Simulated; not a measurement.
Computed with an electronic-structure code on PBE0-D4/def2-TZVP structures; ΔE is electronic, products minus reactants. CCSD(T)/CBS is the MP2 limit (def2-TZVPP, def2-QZVPP) plus CCSD(T) − MP2 in def2-TZVPP, frozen cores. This one scheme is used for every species. DFT in def2-TZVPP. B3LYP here is the variant with VWN-RPA as its local correlation; programs differ in this. Each species was taken in one conformer, which may not be the lowest.

Reaction (silylene formation by 1,1-elimination): `C[SiH2]NCF` → `NCF` + `C[SiH]`

(1) Is it downhill or uphill in electronic energy at CCSD(T)/CBS, and by how much? (An estimate is asked.)

(2) What do these levels give: ωB97M-V, PBE0, B3LYP, SCS-MP2/def2-TZVPP, CCSD/def2-TZVPP, CCSD/CBS(def2)? (Estimate.)

Largest T1 diagnostic among the species: 0.012.

Results:

(1) The program gave: Uphill: ΔE = +66.9 kcal/mol.

(2) The calculation gave: ωB97M-V 65.8, PBE0 65.8, B3LYP 61.8, SCS-MP2/def2-TZVPP 67.9, CCSD/def2-TZVPP 64.9, CCSD/CBS(def2) 66.2 kcal/mol.

In def2-TZVPP, CCSD(T) changes the Hartree–Fock value by +1.8 kcal/mol (the triples alone add +0.7 kcal/mol) and MP2 changes it by +6.6 kcal/mol. The D4 term adds +3.7 kcal/mol with B3LYP and +2.1 kcal/mol with PBE0; it sums over pairs of atoms, weighted by their polarisabilities, and B3LYP, whose exchange is more repulsive, gets the larger term.

Wall-clock times of runs on species here (6 to 13 atoms): PBE0-D4/def2-TZVPP single point (3 runs), 0.9 to 3.6 s each on 2 to 4 threads; CCSD(T)/def2-QZVPP single point, 3.9 min on 2 threads. They ran on Arm Neoverse V1 or Arm Neoverse V2 (where recorded). Some hosts were shared with other jobs. The program was a development build.
